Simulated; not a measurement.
`[SiH3]CBC=S` + H–F → `FBC[SiH3]` + `C=S`  (ligand exchange at a B–C bond)

Program: an electronic-structure code. Geometries: PBE0-D4/def2-TZVP. ΔE: electronic, gas phase. CBS: MP2 limit from def2 TZ/QZ plus the TZ coupled-cluster correction, frozen cores. This one scheme is used for every species. DFT in def2-TZVPP. Each species was taken in one conformer, which may not be the lowest.

```tsv
level	ΔE (kJ/mol)
B2PLYP	-132.1
HF/CBS(def2)	-161.1
```

(1) What does CCSD(T)/CBS give? (Estimate.)

Largest T1 diagnostic among the species: 0.017.

Answers

(1) The program gave: -118.7 kJ/mol. The listed levels differ from it by -13.4, -42.4 kJ/mol.

In def2-TZVPP, CCSD(T) changes the Hartree–Fock value by +36.0 kJ/mol (the triples alone add +6.7 kJ/mol) and MP2 changes it by +42.9 kJ/mol. From PBE to PBE0 (25 % exact exchange), in def2-TZVPP and without D4, ΔE moves by −5.0 kJ/mol.

CCSD(T)/CBS has its own doubt, a few kJ/mol and more with outer-core shells, so smaller differences from it don't rank the levels.

Wall times of runs on species here: PBE0-D4/def2-TZVP vibrational analysis (4 runs), 1.2 s to 2.5 min each. They ran on 2 to 4 threads of Arm Neoverse V1 or Intel Xeon 6975P-C (where recorded). Some shared hosts; development build.
